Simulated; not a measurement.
A geometry relaxed with PBE0-D3(BJ)/def2-TZVP, charge 0, multiplicity 1:

```xyz
6

N      0.9222     0.1058     0.1619
Si    -0.1833    -1.1938     0.3484
O     -1.6525    -0.4393     0.2299
H      1.9156    -0.0660     0.1927
H      0.7191     1.0847     0.0159
H     -1.7211     0.5086     0.0894
```

Problem. Write the SMILES and the bond lengths and angles.

Solution. `N[Si]O`
Bond lengths (Å): N1–Si2 1.716, N1–H4 1.009, N1–H5 1.010, Si2–O3 1.656, O3–H6 0.961. Angles (°): Si2–N1–H4 120.1, Si2–N1–H5 128.3, H4–N1–H5 111.6, N1–Si2–O3 102.6, Si2–O3–H6 121.6.
